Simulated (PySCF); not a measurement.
Isomers of C7H12FNSi.

All values: PBE0/pcSseg-1 (PySCF) at GFN2-xTB geometries, gas phase, one conformer each.

Problem. Rank by LUMO energy, lowest first.
A. `[CH3:1][CH2:2][C@@H:3]1[CH2:4][C@@H:5]([C:6]#[N:7])[C@H:8]1[SiH2:9][F:10]` with C1–C2–C3–C4 -71°, C5–C8–Si9–F10 -175°, C2–C3–C4–C5 -129°, C3–C4–C5–C6 -107°, C4–C5–C8–Si9 -131°, C2–C3–C8–C5 129°
B. `[CH3:1][CH2:2][C@@H:3]1[CH2:4][CH2:5][C@:6]([F:7])([C:8]#[N:9])[SiH2:10]1` with C1–C2–C3–C4 -177°, C2–C3–C4–C5 -167°, C3–C4–C5–C6 51°, C4–C5–C6–F7 -154°, C5–C6–Si10–C3 9°
C. `[CH3:1][C@@:2]1([F:3])[CH2:4][CH2:5][SiH2:6][C@H:7]([C:8]#[N:9])[CH2:10]1` with C1–C2–C4–C5 64°, C2–C4–C5–Si6 56°, C4–C5–Si6–C7 -44°, C5–Si6–C7–C8 166°

Solution. B (-0.55 eV), A (0.06 eV), C (0.35 eV).

All values together:

```
                              SMILES  μ (D)  HOMO (eV)  LUMO (eV)  lowest IAO charge (e)  highest IAO charge (e)  lowest Hirshfeld charge (e)  highest Hirshfeld charge (e)
      CC[C@@H]1CC[C@](F)(C#N)[SiH2]1   4.72      -8.21      -0.55             -0.414 (C)             +0.731 (Si)                   -0.214 (N)                   +0.347 (Si)
      C[C@@]1(F)CC[SiH2][C@H](C#N)C1   4.69      -8.43       0.35             -0.545 (C)             +0.771 (Si)                   -0.240 (N)                   +0.361 (Si)
  CC[C@@H]1C[C@@H](C#N)[C@H]1[SiH2]F   3.78      -8.50       0.06             -0.545 (F)             +1.086 (Si)                   -0.225 (N)                   +0.420 (Si)
CC[C@@H]1C[C@H](C#N)[C@@H](F)[SiH2]1   5.13      -8.19      -0.06             -0.419 (C)             +0.725 (Si)                   -0.231 (N)                   +0.345 (Si)
```

Conformers: `[CH3:1][CH2:2][C@@H:3]1[CH2:4][CH2:5][C@:6]([F:7])([C:8]#[N:9])[SiH2:10]1` with C1–C2–C3–C4 -177°, C2–C3–C4–C5 -167°, C3–C4–C5–C6 51°, C4–C5–C6–F7 -154°, C5–C6–Si10–C3 9°; `[CH3:1][C@@:2]1([F:3])[CH2:4][CH2:5][SiH2:6][C@H:7]([C:8]#[N:9])[CH2:10]1` with C1–C2–C4–C5 64°, C2–C4–C5–Si6 56°, C4–C5–Si6–C7 -44°, C5–Si6–C7–C8 166°; `[CH3:1][CH2:2][C@@H:3]1[CH2:4][C@@H:5]([C:6]#[N:7])[C@H:8]1[SiH2:9][F:10]` with C1–C2–C3–C4 -71°, C5–C8–Si9–F10 -175°, C2–C3–C4–C5 -129°, C3–C4–C5–C6 -107°, C4–C5–C8–Si9 -131°, C2–C3–C8–C5 129°; `[CH3:1][CH2:2][C@@H:3]1[CH2:4][C@H:5]([C:6]#[N:7])[C@@H:8]([F:9])[SiH2:10]1` with C1–C2–C3–C4 -64°, C2–C3–C4–C5 -164°, C3–C4–C5–C6 173°, C4–C5–C8–F9 -156°, C5–C8–Si10–C3 11°.

Cost: 4 timed runs behind this (PBE0/pcSseg-1 NMR shielding; inputs of 22 atoms) took 56 s to 2.6 min of wall time each, on one thread of Arm Neoverse V2 or Intel Xeon at 2.5 GHz (where recorded). Some hosts were shared with other jobs.
